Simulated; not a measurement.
A geometry optimisation was started from the structure below. C2H10OSi2 (intended: SMILES OC[SiH2]C[SiH3]), positions of O1 and C4 exchanged.

```xyz
15

O      1.2511     0.4804     0.5276
C     -1.6933     0.1880    -0.3022
Si    -0.3980    -0.2824     0.9667
C     -2.9398    -0.3306     0.0682
Si     1.9156    -0.2787    -1.0449
H     -3.2858     0.2545     0.7919
H     -1.4034    -0.2396    -1.2835
H     -1.7394     1.2955    -0.3994
H     -0.8178     0.2198     2.2831
H     -0.2702    -1.7461     1.0266
H      1.1283     1.5741     0.3888
H      1.9691     0.2931     1.3521
H      2.0320    -1.7351    -0.8778
H      1.0100     0.0200    -2.1638
H      3.2415     0.2871    -1.3335
```
Charge 0, spin multiplicity 1.

Method: PBE0/def2-TZVP, restricted as run.

After 111 energy evaluations the energy has fallen by 818.3 kJ/mol and it ends as a complex of C2H8Si2 + H2O (closest contact C2···H12 2.6 Å), SMILES C=C[SiH2][SiH3].O. Against the start: No longer counted as bonds: O1–Si3 (1.87 → 3.26 Å), O1–Si5 (1.87 → 3.21 Å), C2–Si3 (1.87 → 2.87 Å). Newly counted as bonds: Si3–C4 (2.70 → 1.88 Å), Si3–Si5 (3.07 → 2.35 Å). The end point (C1): minimum of the loosely bound pieces.

Final geometry:
```xyz
15

O      1.5246     1.3841     0.8451
C     -1.4964     1.2931    -0.5703
Si    -0.4856    -1.1634     0.5089
C     -1.5942     0.3416     0.3562
Si     1.2905    -1.2106    -1.0275
H     -2.4083     0.4225     1.0774
H     -0.7180     1.2789    -1.3284
H     -2.1950     2.1243    -0.6171
H      0.0370    -1.2199     1.9053
H     -1.3488    -2.3702     0.3475
H      1.7669     1.2269     1.7609
H      0.5928     1.6282     0.8670
H      2.5874    -1.3406    -0.3163
H      1.1332    -2.3947    -1.9197
H      1.3137    -0.0003    -1.8891
```

Another start of this set ends 73.1 kJ/mol lower at this level (the intended structure, SMILES OC[SiH2]C[SiH3]; C1). Distances between the pieces and their soft modes are only loosely converged. Bonds are judged by distance (1.2 times the sum of covalent radii, 1.32 for bridging hydrogen, 1.5 where pieces are held stiffly; atoms across a flat four-ring of two O, N, S or halogen bridges, and doubly bridged s-block atoms, are not joined).
